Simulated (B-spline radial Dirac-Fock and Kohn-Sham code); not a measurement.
Total conversion coefficients at 1000 keV, Hf to Cm

Calculated with a B-spline atomic structure program, using a Dirac-Hartree-Slater potential of the neutral atom with a Latter tail (no hole, which puts coefficients of high multipoles low close above an edge), finite nucleus with surface currents. Subshells within 1 keV of threshold and pair formation are left out.

```
 Z  element       E2       E3      E5      M3      M4
72       Hf  0.00411  0.00909  0.0392  0.0417  0.0798
73       Ta  0.00431  0.00958  0.0415  0.0447  0.0854
74        W  0.00453   0.0101  0.0441  0.0480  0.0914
75       Re  0.00476   0.0107  0.0467  0.0515  0.0978
76       Os  0.00499   0.0112  0.0496  0.0552   0.105
77       Ir  0.00524   0.0119  0.0526  0.0592   0.112
78       Pt  0.00551   0.0125  0.0558  0.0635   0.119
79       Au  0.00578   0.0132  0.0593  0.0680   0.128
80       Hg  0.00607   0.0140  0.0629  0.0729   0.136
81       Tl  0.00638   0.0148  0.0669  0.0782   0.146
82       Pb  0.00670   0.0156  0.0711  0.0838   0.156
83       Bi  0.00704   0.0165  0.0756  0.0898   0.166
84       Po  0.00740   0.0174  0.0803  0.0962   0.177
85       At  0.00779   0.0185  0.0855   0.103   0.190
86       Rn  0.00818   0.0195  0.0909   0.110   0.202
87       Fr  0.00861   0.0207  0.0968   0.118   0.216
88       Ra  0.00906   0.0219   0.103   0.127   0.230
89       Ac  0.00955   0.0232   0.110   0.136   0.246
90       Th   0.0100   0.0246   0.117   0.145   0.262
91       Pa   0.0106   0.0262   0.125   0.156   0.280
92        U   0.0112   0.0277   0.133   0.167   0.298
93       Np   0.0118   0.0295   0.142   0.179   0.319
94       Pu   0.0124   0.0313   0.152   0.192   0.339
95       Am   0.0131   0.0333   0.162   0.205   0.362
96       Cm   0.0139   0.0355   0.174   0.221   0.387
```
